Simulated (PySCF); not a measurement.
Unrelated species, one level of theory. Theory: TDDFT PBE0/def2-SVPD, vertical, gas phase, core orbitals frozen in the response (PySCF). Geometries: PBE0-D3(BJ)/def2-SVP; one conformer of each isolated species. Triplets are in the Tamm–Dancoff approximation. Relativistic effects are left out although some hold elements past zinc.

Task: Rank by computed lowest singlet excitation energy, lowest first.
A. `[SiH3]S[SiH2]C1CC1`
B. `[C](#N)[GeH3]`
C. `N#CC(Cl)=[Se]`
D. `[CH3][GeH2][Br]`
E. `C=C[SiH2]S[SiH2]C`
F. `C=C(C)[SiH2]S[SiH3]`
G. `B1C=CB(C2CC2)C=C1`

Result: C (1.79 eV), G (3.17 eV), E (5.34 eV), F (5.52 eV), A (5.84 eV), D (6.19 eV), B (7.15 eV).

| SMILES | S1 (eV) | α (au) | gap (eV) | LUMO (eV) | first f ≥ 0.01 (nm) | S1 mainly |
| --- | --- | --- | --- | --- | --- | --- |
| N#CC(Cl)=[Se] | 1.79 | 73.2 | 3.39 | -4.25 | 299 | H→L (100%) |
| B1C=CB(C2CC2)C=C1 | 3.17 | 109.2 | 4.35 | -3.16 | 274 | H→L (84%) |
| C=C[SiH2]S[SiH2]C | 5.34 | 116.3 | 6.40 | -0.80 | 190 | H→L (98%) |
| C=C(C)[SiH2]S[SiH3] | 5.52 | 115.7 | 6.65 | -0.71 | 190 | H→L (96%) |
| [SiH3]S[SiH2]C1CC1 | 5.84 | 112.0 | 7.14 | -0.18 | 212 | H→L (98%) |
| [CH3][GeH2][Br] | 6.19 | 66.4 | 7.59 | -0.49 | 200 | H→L (98%) |
| N#[C][GeH3] | 7.15 | 45.8 | 9.36 | -0.36 | 147 | H-1/H→L/L+1 (≥77%) |

H and L stand for HOMO and LUMO. A slash joins orbitals within 0.01 eV of each other, whose weights are summed (≥ marks a lower bound).

Mean S1 by what the SMILES shows (count): single bonds only 6.02 eV (2); a double or triple bond but no aromatic ring 4.60 eV (5).

- `N#CC(Cl)=[Se]`: Löwdin shares by element: HOMO selenium 76%, carbon 12% or more, chlorine 7%; LUMO selenium 41%, carbon 30% or more, nitrogen 12%, chlorine 10%.
- `B1C=CB(C2CC2)C=C1`: Löwdin shares by element: HOMO carbon 84% or more (atoms not listed hold the other 16%); LUMO boron 36%, carbon 25% or more (atoms not listed hold the other 39%).
- `C=C[SiH2]S[SiH2]C`: Löwdin shares by element: HOMO sulfur 69%, silicon 19%; LUMO carbon 63% or more, silicon 11% or more, sulfur 6% (atoms not listed hold the other 20%).
- `C=C(C)[SiH2]S[SiH3]`: Löwdin shares by element: HOMO sulfur 68%, silicon 19%; LUMO carbon 51% or more, silicon 12% or more, sulfur 8% (atoms not listed hold the other 29%).
- `[SiH3]S[SiH2]C1CC1`: Löwdin shares by element: HOMO sulfur 68%, silicon 19%; LUMO silicon 36%, sulfur 22%, hydrogen 6% or more (atoms not listed hold the other 36%).
- `[CH3][GeH2][Br]`: Löwdin shares by element: HOMO (one of a set within 0.03 eV) bromine 79%, germanium 9%, carbon 8%; LUMO bromine 36%, germanium 34%, hydrogen 20% or more.
- `N#[C][GeH3]`: Löwdin shares by element: HOMO (one of a set within 0.03 eV) nitrogen 40%, carbon 33%, germanium 12%, hydrogen 9% or more; LUMO (one of a set within 0.03 eV) germanium 28%, carbon 28%, nitrogen 27%, hydrogen 7% or more.

Run times: 7 timed runs behind this (TDDFT PBE0/def2-SVPD; inputs of 5 to 19 atoms) took 21 s to 9.8 min of wall time each (median 2 min), on one thread of Intel Xeon Platinum 8375C (where recorded). Some hosts were shared with other jobs.
